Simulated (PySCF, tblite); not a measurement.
Isomers of C4H11F3N2Si, one GFN2-xTB conformer each. Single-point energies are computed at PBE0/pcSseg-1 (PySCF, gas phase, no added dispersion term), electronic only.

Task: Rank them by PBE0/pcSseg-1 energy, lowest first (kcal/mol).
A. `[CH3:1][NH:2][Si@@H:3]([CH3:4])[NH:5][CH2:6][C:7]([F:8])([F:9])[F:10]` with C1–N2–Si3–C4 -59°, N2–Si3–N5–C6 -171°, Si3–N5–C6–C7 -74°
B. `[NH2:1][SiH2:2][CH2:3][CH2:4][NH:5][CH2:6][C:7]([F:8])([F:9])[F:10]` with H–N1–Si2–C3 -177° and 45°, N1–Si2–C3–C4 175°, Si2–C3–C4–N5 169°, C3–C4–N5–C6 68°, C4–N5–C6–C7 68°
C. `[NH2:1][SiH:2]([NH2:3])[CH2:4][CH2:5][CH2:6][C:7]([F:8])([F:9])[F:10]` with H–N1–Si2–N3 163° and -59°, N1–Si2–N3–H 71° and -67°, N1–Si2–C4–C5 -176°, Si2–C4–C5–C6 180°, C4–C5–C6–C7 -178°
D. `[CH3:1][CH2:2][NH:3][Si@@H:4]([NH:5][CH3:6])[C:7]([F:8])([F:9])[F:10]` with C1–C2–N3–Si4 83°, C2–N3–Si4–N5 72°, N3–Si4–N5–C6 168°
E. `[NH2:1][SiH2:2][NH:3][CH2:4][CH2:5][CH2:6][C:7]([F:8])([F:9])[F:10]` with H–N1–Si2–N3 -175° and 51°, N1–Si2–N3–C4 -176°, Si2–N3–C4–C5 140°, N3–C4–C5–C6 -57°, C4–C5–C6–C7 -81°

Result: C (0.0), A (12.0), E (15.0), D (28.2), B (35.1).

GFN2-xTB itself gives, in the same order: 7.9, 9.1, 0.0, 6.7, 25.8. GFN2-xTB puts N[SiH2]NCCCC(F)(F)F lowest instead; measured from each level's own lowest isomer, the values differ by up to 21.5 kcal/mol (CCN[Si@@H](NC)C(F)(F)F: 6.7 against 28.2).

Task: Which frontier levels, dipoles and rotational constants go with these structures?

Result: 
```json
{"SMILES": "N[SiH](N)CCCC(F)(F)F", "HOMO (eV, PBE0/pcSseg-1)": "-7.30", "LUMO (eV)": "1.02", "dipole (D)": "4.19", "A, B, C (MHz)": "2743, 376.4, 359.9"}
{"SMILES": "CN[Si@@H](C)NCC(F)(F)F", "HOMO (eV, PBE0/pcSseg-1)": "-6.73", "LUMO (eV)": "1.17", "dipole (D)": "2.64", "A, B, C (MHz)": "2198, 569.8, 528.6"}
{"SMILES": "N[SiH2]NCCCC(F)(F)F", "HOMO (eV, PBE0/pcSseg-1)": "-6.90", "LUMO (eV)": "0.83", "dipole (D)": "2.67", "A, B, C (MHz)": "1981, 525.9, 481.1"}
{"SMILES": "CCN[Si@@H](NC)C(F)(F)F", "HOMO (eV, PBE0/pcSseg-1)": "-6.91", "LUMO (eV)": "0.56", "dipole (D)": "3.73", "A, B, C (MHz)": "1421, 758.5, 576.0"}
{"SMILES": "N[SiH2]CCNCC(F)(F)F", "HOMO (eV, PBE0/pcSseg-1)": "-6.93", "LUMO (eV)": "0.77", "dipole (D)": "2.52", "A, B, C (MHz)": "2456, 415.0, 398.9"}
```

Task: What happens when harmonic zero-point energies from GFN2-xTB frequencies are added?

Result: 
| SMILES | ZPE (kcal/mol) | electronic (kcal/mol) | with ZPE (kcal/mol) |
| --- | --- | --- | --- |
| N[SiH](N)CCCC(F)(F)F | 98.2 | 0.0 | 0.0 |
| CN[Si@@H](C)NCC(F)(F)F | 98.1 | 12.0 | 12.0 |
| N[SiH2]NCCCC(F)(F)F | 97.5 | 15.0 | 14.3 |
| CCN[Si@@H](NC)C(F)(F)F | 98.5 | 28.2 | 28.5 |
| N[SiH2]CCNCC(F)(F)F | 97.1 | 35.1 | 34.0 |

The zero-point energies span 1.4 kcal/mol. The order is unchanged.

Wall time of the runs with 21 atoms in the input: PBE0/pcSseg-1 NMR shielding in PySCF (5 runs), 69 to 96 s each. They ran on one thread of Intel Xeon Platinum 8259CL. The hosts were shared, so the times are rough.
